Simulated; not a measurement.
The mendelevium ion Md+, 100 electrons, occupied as [Hg] 5f13 6p4 7s1 6d2 (not the ground configuration). Calculated with a radial shooting solver on a logarithmic mesh with Libxc functionals: Dirac Kohn-Sham, HCTH/407, spin-unpolarised, spherical densities, point nucleus; open shells fill j = l - 1/2 first.

Unscreened Slater integrals over Kohn-Sham orbitals (cm^-1). Large and small components are both included. Empty in this configuration: 6d5/2.

| integral | value |
|---|---|
| F0(6d3/2,6d3/2) | 78004 |
| F2(6d3/2,6d3/2) | 40077 |
| F0(6d3/2,7s1/2) | 66508 |
| G2(6d3/2,7s1/2) | 25832 |
| F0(6d3/2,5f7/2) | 99053 |
| F2(6d3/2,5f7/2) | 29652 |
| G3(6d3/2,5f7/2) | 12165 |
| G5(6d3/2,5f7/2) | 9104.0 |
| F0(6d3/2,5f5/2) | 99463 |
| F2(6d3/2,5f5/2) | 28803 |
| G1(6d3/2,5f5/2) | 14920 |
| G3(6d3/2,5f5/2) | 11226 |
| F0(6d3/2,6d5/2) | 75167 |
| F2(6d3/2,6d5/2) | 38414 |
| G2(6d3/2,6d5/2) | 38289 |
| G4(6d3/2,6d5/2) | 24985 |
| F0(7s1/2,7s1/2) | 60346 |
| F0(7s1/2,5f7/2) | 76685 |
| G3(7s1/2,5f7/2) | 4182.8 |
| F0(7s1/2,5f5/2) | 76892 |
| G3(7s1/2,5f5/2) | 3901.6 |
| F0(7s1/2,6d5/2) | 64922 |
| G2(7s1/2,6d5/2) | 27434 |
| F0(5f7/2,5f7/2) | 187750 |
| F2(5f7/2,5f7/2) | 92394 |
| F4(5f7/2,5f7/2) | 60155 |
| F6(5f7/2,5f7/2) | 44122 |
| F0(5f7/2,5f5/2) | 190770 |
| F2(5f7/2,5f5/2) | 93993 |
| F4(5f7/2,5f5/2) | 61250 |
| G2(5f7/2,5f5/2) | 93822 |
| G4(5f7/2,5f5/2) | 61160 |
| G6(5f7/2,5f5/2) | 44885 |
| F0(5f7/2,6d5/2) | 93106 |
| F2(5f7/2,6d5/2) | 25975 |
| F4(5f7/2,6d5/2) | 12956 |
| G1(5f7/2,6d5/2) | 13282 |
| G3(5f7/2,6d5/2) | 9967.9 |
| G5(5f7/2,6d5/2) | 7499.6 |
| F0(5f5/2,5f5/2) | 193920 |
| F2(5f5/2,5f5/2) | 95756 |
| F4(5f5/2,5f5/2) | 62479 |
| F0(5f5/2,6d5/2) | 93446 |
| F2(5f5/2,6d5/2) | 25170 |
| F4(5f5/2,6d5/2) | 12333 |
| G1(5f5/2,6d5/2) | 11908 |
| G3(5f5/2,6d5/2) | 9145.1 |
| G5(5f5/2,6d5/2) | 6935.1 |
| F0(6d5/2,6d5/2) | 72635 |
| F2(6d5/2,6d5/2) | 37159 |
| F4(6d5/2,6d5/2) | 24206 |

Run time: the calculation behind this took 0.21 s (wall time) on one thread (processor not recorded).
